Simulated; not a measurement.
`[OH][GaH][CH2][AlH2]` and `[OH][GaH][CH2][SiH3]` differ in one atom or group.

PBE0-D4/def2-TZVP geometries, multiplicity 1. Each molecule was computed in one conformer, which needn't be the lowest.

Scalar relativity is left out up to krypton.

```
                                          property  `[OH][GaH][CH2][AlH2]`
    size of the dipole moment (PBE/def2-TZVPP) / D                    2.00
size of the dipole moment (ωB97M-V/def2-TZVPP) / D                    2.16
                HOMO energy (PBE0/def2-TZVPP) / eV                   -7.87
           HOMO–LUMO gap (ωB97M-V/def2-TZVPP) / eV                    9.97
              HOMO–LUMO gap (PBE0/def2-TZVPP) / eV                    6.21
             HOMO–LUMO gap (B3LYP/def2-TZVPP) / eV                    5.76
```

**Question.** Give the same properties after the change, and the shifts. (Estimate.)

**Answer.** The program gave:
```csv
property,`[OH][GaH][CH2][SiH3]`,shift
size of the dipole moment (PBE/def2-TZVPP) / D,1.85,-0.15
size of the dipole moment (ωB97M-V/def2-TZVPP) / D,1.99,-0.17
HOMO energy (PBE0/def2-TZVPP) / eV,-8.06,-0.19
HOMO–LUMO gap (ωB97M-V/def2-TZVPP) / eV,10.98,1.01
HOMO–LUMO gap (PBE0/def2-TZVPP) / eV,7.13,0.92
HOMO–LUMO gap (B3LYP/def2-TZVPP) / eV,6.63,0.87
```

With PBE0 the HOMO falls by 0.19 eV and the LUMO rises by 0.73 eV, so the gap widens by about 0.92 eV. PBE moves the HOMO by -0.14 eV and ωB97M-V by -0.20 eV. Dipoles are sizes alone; their direction can turn.

B3LYP here is the variant with VWN-RPA as its local correlation; programs differ in this.

Positive LUMOs are unbound, so they and the gaps depend on the basis.

Wall times of runs on species here (10 to 11 atoms): PBE0-D4/def2-TZVPP single point (2 runs), 3.4 to 5 s each; wB97M-V/def2-TZVPP single point (2 runs), 14 to 19 s each; PBE0-D4/def2-TZVP relaxation (2 runs), 98 s to 1.8 min each. They ran on 4 threads of Arm Neoverse N1 or Arm Neoverse V1. The hosts were shared, so the times are rough. The program was a development build.
